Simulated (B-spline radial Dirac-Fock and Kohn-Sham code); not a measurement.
Model: one-electron (LDA, Dirac) transition rates at Dirac-Fock energies. Program: an atomic code on a B-spline grid. Free neutral atoms.

Question: Order these holes by natural width, smallest first.
A. Kr L3 (2p3/2)
B. Te M5 (3d5/2)
C. W K (1s)
D. Sc K (1s)
E. Hs M5 (3d5/2)

Answer: B (0.577 eV), D (0.825 eV), A (1.20 eV), E (5.75 eV), C (38.8 eV).

Values without a named source are computed, but for edge energies of neutral atoms, which are taken from tables.
